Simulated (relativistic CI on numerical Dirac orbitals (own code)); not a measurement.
**Electric-dipole lines of Th²²⁺**

Calculated at this level of theory: Dirac-Coulomb-Breit CI, orbitals from a KLI potential per configuration, model QED, unscaled Slater integrals (own radial code, finite nucleus).

CI space (outside the closed core [Kr] 4d10 4f14): 5s²5p⁶, 5s²5p⁵5d, 5s5p⁶5d, 5s²5p⁵5f, 5s5p⁶5f, 5s²5p⁵5g, 5s²5p⁵6s, 5s5p⁶5g, 5s²5p⁵6p, 5p⁶5d², 5p⁵5d³, 5p⁵5d²5f, 5p⁵5d²5g, 5p⁵5d²6s. Double excitations out of closed p, d and f shells are left out; levels of such configurations are missing from the list, as are those of other unlisted configurations, and high levels can miss mixing partners. These lack a partner that the ground configuration has and come out too high: 5s²5p⁵6p.

```csv
λ vac (nm),Lower,Upper,A (s⁻¹),E lower (eV),E upper (eV)
7.7126,5s²5p⁶ ¹S0 [1],5s²5p⁵5d ¹P°1 [13],1.76e+12,0.000,160.755
9.1740,5s²5p⁵5d ³P°1 [3],5s²5p⁵5f ³D1 [24],6.41e+11,92.465,227.613
9.4490,5s²5p⁵5d ³D°2 [5],5s5p⁶5d ¹D2 [22],3.82e+11,95.110,226.324
9.5279,5s²5p⁵5d ³F°4 [6],5s5p⁶5d ³D3 [26],3.07e+11,101.600,231.726
9.6068,5s²5p⁵5d ³F°2 [10],5s²5p⁵5f ³G3 [36],5.76e+11,148.347,277.405
9.6121,5s²5p⁵5d ³D°2 [5],5s²5p⁵5f ¹F3 [21],3.74e+11,95.110,224.098
9.6425,5s²5p⁵5d ¹D°2 [7],5s5p⁶5d ³D3 [26],3.87e+11,103.146,231.726
9.6976,5s²5p⁵5d ³F°3 [4],5s²5p⁵5f ³G4 [19],5.57e+11,94.334,222.184
10.161,5s²5p⁵5d ³P°2 [11],5s²5p⁵5f ³D3 [38],5.95e+11,158.354,280.377
10.234,5s²5p⁵5d ³F°4 [6],5s²5p⁵5f ³G5 [20],5.28e+11,101.600,222.751
10.280,5s²5p⁵5d ³F°3 [12],5s²5p⁵5f ³G4 [37],5.28e+11,159.624,280.227
10.321,5s²5p⁵5d ³D°3 [8],5s²5p⁵5f ³F4 [23],4.82e+11,106.314,226.445
10.484,5s5p⁶5d ¹D2 [27],5s5p⁶5f ¹F°3 [55],7.42e+11,233.856,352.117
10.540,5s5p⁶5d ³D3 [26],5s5p⁶5f ³F°4 [54],5.64e+11,231.726,349.357
10.664,5s²5p⁶ ¹S0 [1],5s²5p⁵5d ³D°1 [9],5.49e+11,0.000,116.266
12.155,5s²5p⁵5f ³G4 [19],5s²5p⁵5g ³H°5 [48],3.84e+11,222.184,324.186
12.160,5s²5p⁵5f ¹F3 [21],5s²5p⁵5g ¹G°4 [49],3.61e+11,224.098,326.057
12.329,5s²5p⁵5f ³G5 [20],5s²5p⁵5g ³H°6 [44],3.87e+11,222.751,323.311
12.353,5s²5p⁵5f ³G4 [37],5s²5p⁵5g ³H°5 [57],3.88e+11,280.227,380.592
12.409,5s²5p⁵5f ³F4 [23],5s²5p⁵5g ³G°5 [50],3.66e+11,226.445,326.362
```

Terms are leading LS components. Brackets give the number of a level in order of energy, since labels repeat. The list gives strong lines, with weight on those to low levels, without lines whose two gauges differ by over a factor of 2.5, among the lowest 184 of 1262 levels, so that lines to higher ones, which can be the strongest, are missing. Levels whose partners in the same complex of configurations lie outside the list can be far off, and so can their lines. Rates are taken at the computed energies, electric ones in the length gauge.

At this charge energies of transitions that change n are usually good to better than 1 %, and those within a shell (Δn = 0) to a few per cent.

LS names give the leading component of a level, which can be under half, so a name can repeat, a term be missing and a line seem to break the LS rules.

Cost: the calculation behind this took 1.6 s on one thread of Arm Neoverse V1. The host was shared, so the time is rough.
